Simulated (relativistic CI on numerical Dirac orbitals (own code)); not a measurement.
Electric-dipole transitions in Sg LXI

Calculated at this level of theory: Dirac-Coulomb-Breit CI, separate exchange-only KLI orbitals for each configuration, model QED, unscaled Slater integrals (own radial code, finite nucleus).

Configurations in the expansion (outside the closed core [Ar] 3d10): 4s²4p⁶4d¹⁰, 4s²4p⁶4d⁹4f, 4s²4p⁵4d¹⁰4f, 4s4p⁶4d¹⁰4f, 4s²4p⁶4d⁹5s, 4s²4p⁶4d⁹5p, 4s²4p⁶4d⁹5d, 4s²4p⁵4d¹⁰5s, 4s²4p⁶4d⁹5f, 4s²4p⁵4d¹⁰5p, 4s²4p⁶4d⁹5g, 4s²4p⁶4d⁹6s, 4s²4p⁵4d¹⁰5d, 4s4p⁶4d¹⁰5s, 4s²4p⁶4d⁹6p, 4s²4p⁵4d¹⁰5f, 4s²4p⁶4d⁹6d, 4p⁶4d¹⁰4f², 4p⁶4d⁹4f³, 4p⁵4d¹⁰4f³, 4p⁶4d⁹4f²5s, 4p⁶4d⁹4f²5p, 4p⁶4d⁹4f²5d. Double excitations out of closed p, d and f shells are left out; levels of such configurations are missing from the list, as are those of other unlisted configurations, and high levels can miss mixing partners. These lack a partner that the ground configuration has and come out too high: 4s²4p⁵4d¹⁰5s, 4s²4p⁶4d⁹5f, 4s²4p⁵4d¹⁰5p, 4s²4p⁶4d⁹5g, 4s²4p⁶4d⁹6s.

```csv
λ vac (nm),Lower,Upper,A (s⁻¹),log gf,S velocity/length
0.63739,4s²4p⁶4d¹⁰ ¹S0 [1],4s²4p⁶4d⁹5f ¹P°1 [93],1.03e+14,0.27,0.94
0.67135,4s²4p⁶4d¹⁰ ¹S0 [1],4s²4p⁶4d⁹5f ¹P°1 [84],1.47e+14,0.47,0.94
0.75806,4s²4p⁶4d⁹4f ³P°1 [3],4s²4p⁶4d⁹5g ³D2 [101],4.79e+13,0.31,0.95
0.75882,4s²4p⁶4d⁹4f ³H°4 [14],4s²4p⁶4d⁹5g ³I5 [116],9.50e+13,0.96,0.97
0.75936,4s²4p⁶4d⁹4f ³D°2 [5],4s²4p⁶4d⁹5g ³F3 [103],5.36e+13,0.51,0.96
0.75991,4s²4p⁶4d⁹4f ³H°5 [4],4s²4p⁶4d⁹5g ³I6 [102],9.46e+13,1.03,0.97
0.76054,4s²4p⁶4d⁹4f ³F°3 [6],4s²4p⁶4d⁹5g ³G4 [105],6.55e+13,0.71,0.97
0.76074,4s²4p⁶4d⁹4f ³G°4 [7],4s²4p⁶4d⁹5g ³H5 [106],8.04e+13,0.89,0.97
0.76133,4s²4p⁶4d⁹4f ³G°3 [16],4s²4p⁶4d⁹5g ³H4 [124],8.31e+13,0.81,0.97
0.77280,4s²4p⁶4d⁹4f ¹D°2 [9],4s²4p⁶4d⁹5g ¹F3 [107],7.11e+13,0.65,0.96
0.77330,4s²4p⁶4d⁹4f ³H°6 [8],4s²4p⁶4d⁹5g ³I7 [104],9.63e+13,1.11,0.97
0.77363,4s²4p⁶4d⁹4f ³H°5 [18],4s²4p⁶4d⁹5g ³I6 [123],9.60e+13,1.05,0.97
0.77418,4s²4p⁶4d⁹4f ³F°3 [19],4s²4p⁶4d⁹5g ³F4 [126],8.31e+13,0.83,0.96
0.77448,4s²4p⁶4d⁹4f ³F°4 [10],4s²4p⁶4d⁹5g ³G5 [108],8.05e+13,0.90,0.97
0.77458,4s²4p⁶4d⁹4f ³G°4 [20],4s²4p⁶4d⁹5g ³H5 [127],8.86e+13,0.94,0.97
0.77532,4s²4p⁶4d⁹4f ³G°5 [11],4s²4p⁶4d⁹5g ³H6 [109],8.62e+13,1.00,0.97
0.77562,4s²4p⁶4d⁹4f ³D°3 [12],4s²4p⁶4d⁹5g ¹G4 [110],7.48e+13,0.78,0.97
2.3681,4s²4p⁶4d¹⁰ ¹S0 [1],4s²4p⁶4d⁹4f ¹P°1 [21],1.24e+13,0.50,0.71
2.7726,4s²4p⁶4d⁹4f ³H°5 [4],4s²4p⁵4d¹⁰4f ³G4 [23],3.16e+12,0.52,0.89
2.7747,4s²4p⁶4d⁹4f ³H°6 [8],4s²4p⁵4d¹⁰4f ³G5 [26],3.05e+12,0.59,0.89
```

Terms are leading LS components. Brackets give the number of a level in order of energy, since labels repeat. The list gives strong lines, with weight on those to low levels, among the lowest 400 of 2658 levels, so that lines to higher ones, which can be the strongest, are missing. Levels whose partners in the same complex of configurations lie outside the list can be far off, and so can their lines. Rates are taken at the computed energies, electric ones in the length gauge. A velocity-to-length ratio far from 1 marks an uncertain rate.

At this charge energies of transitions that change n are usually good to better than 1 %, and those within a shell (Δn = 0) to a few per cent.

LS names give the leading component of a level, which can be under half, so a name can repeat, a term be missing and a line seem to break the LS rules.

Timing: the run behind this took 3.7 s of wall time on one thread of Arm Neoverse V2. The host was shared with other jobs, which can slow a run.
